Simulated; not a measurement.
The numbers below are computed, except where a source is named.
Species: Os3+. Configuration: [Xe] 4f14 5d5. Code: a radial shooting solver on a logarithmic mesh with Libxc functionals. Model: Dirac Kohn-Sham, XLYP, spin-unpolarised, spherical densities, finite nucleus; open shells are shared between the two j in proportion to 2j + 1; Fermi nuclear charge, rms radius 5.4126 fm.

Normalised radial functions P(r) = r R(r) (large component), r in bohr:

| r | 5s1/2 |
|---|---|
| 0.0006594 | 0.0522 |
| 0.0007616 | 0.0584 |
| 0.0008795 | 0.0652 |
| 0.001016 | 0.0726 |
| 0.001173 | 0.0807 |
| 0.001355 | 0.0896 |
| 0.001565 | 0.0991 |
| 0.001792 | 0.1087 |
| 0.00207 | 0.1195 |
| 0.002391 | 0.1308 |
| 0.002761 | 0.1424 |
| 0.003189 | 0.1542 |
| 0.003683 | 0.1658 |
| 0.004253 | 0.1768 |
| 0.004912 | 0.1866 |
| 0.005672 | 0.1945 |
| 0.006551 | 0.1997 |
| 0.007566 | 0.2011 |
| 0.008737 | 0.1976 |
| 0.01001 | 0.1886 |
| 0.01156 | 0.1716 |
| 0.01335 | 0.1459 |
| 0.01542 | 0.1104 |
| 0.01781 | 0.0646 |
| 0.02057 | 0.0088 |
| 0.02375 | -0.0552 |
| 0.02743 | -0.1242 |
| 0.03168 | -0.1930 |
| 0.03658 | -0.2538 |
| 0.04225 | -0.2974 |
| 0.04879 | -0.3132 |
| 0.05635 | -0.2913 |
| 0.06456 | -0.2297 |
| 0.07456 | -0.1204 |
| 0.08611 | 0.0257 |
| 0.09945 | 0.1887 |
| 0.1148 | 0.3372 |
| 0.1326 | 0.4329 |
| 0.1532 | 0.4394 |
| 0.1769 | 0.3344 |
| 0.2043 | 0.1231 |
| 0.2359 | -0.1553 |
| 0.2725 | -0.4302 |
| 0.3147 | -0.6169 |
| 0.3634 | -0.6434 |
| 0.4164 | -0.4918 |
| 0.4809 | -0.1658 |
| 0.5554 | 0.2587 |
| 0.6414 | 0.6820 |
| 0.7407 | 1.0084 |
| 0.8554 | 1.1759 |
| 0.9879 | 1.1701 |
| 1.141 | 1.0225 |
| 1.318 | 0.7934 |
| 1.522 | 0.5481 |
| 1.757 | 0.3362 |
| 2.03 | 0.1818 |
| 2.325 | 0.0896 |
| 2.685 | 0.0365 |
| 3.101 | 0.0125 |
| 3.582 | 0.0035 |
| 4.137 | 0.0008 |
| 4.777 | 0.0001 |
| 5.517 | 0.0000 |

5s1/2: eigenvalue -121.87 eV, 4 radial nodes at r = 0.0210, 0.0841, 0.218, 0.510 bohr, <r> = 1.00 bohr, 90 % of the charge inside 1.44 bohr.

The calculation behind this took 0.24 s of wall time on one thread (processor not recorded).
